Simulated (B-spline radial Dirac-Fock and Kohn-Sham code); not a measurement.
Z = 102 (nobelium), transition energy 844 keV. Method: a Dirac-Hartree-Slater potential of the neutral atom with a Latter tail (no hole, which puts coefficients of high multipoles low close above an edge), finite nucleus with surface currents. Computed with a radial finite-basis atomic code. Subshells that would emit electrons below 1 keV are left out.

Task: A pure transition shows α(K) = 0.0180, L1/L2 = 1.27 and L1/L3 = 9.47. What is its multipolarity?
A. E1
B. E2
C. M1
D. E3
E. E4
F. M3
G. M2
H. M4

Result: B. For comparison, α(K), L1/L2, L1/L3 are E1 0.00588, 5.18, 15.4; E3 0.0411, 0.744, 8.71; E4 0.0802, 0.556, 7.38; M1 0.113, 6.06, 344; M2 0.229, 5.08, 58.4; M3 0.369, 3.88, 13.5; M4 0.585, 3.11, 5.58.
